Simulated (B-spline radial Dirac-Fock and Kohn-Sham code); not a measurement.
## Dipole and non-dipole photoemission parameters of Cm⁶⁺ 3d5/2

System: curium as Cm⁶⁺, configuration [Rn] 5f4; threshold 4101.4 eV (orbital energy of the model). Calculated with a B-spline atomic structure program, using Dirac-Hartree-Slater photoionisation with a Latter tail; cross sections with all multipoles, angular parameters from the dipole term and its interference with E2.

| hν (eV) | σ (kb) | β | γ | δ |
| --- | --- | --- | --- | --- |
| 4330 | 203 | 0.556 | -0.250 | -0.062 |
| 5100 | 130 | 0.970 | -0.339 | -0.005 |
| 5414.7 | ? | ? | ? | ? |
| 6330 | 69.7 | 1.173 | -0.049 | 0.055 |
| 7770 | 37.7 | 1.239 | 0.329 | 0.094 |
| 8500 | 28.6 | 1.249 | 0.504 | 0.109 |
| 9251.7 | 22.0 | 1.250 | 0.671 | 0.123 |
| 12000 | 9.53 | 1.218 | 1.187 | 0.170 |

Q: Give the values at Cr Kα (5414.7 eV).

A: σ = 110 kb, β = 1.049, γ = -0.281, δ = 0.015.
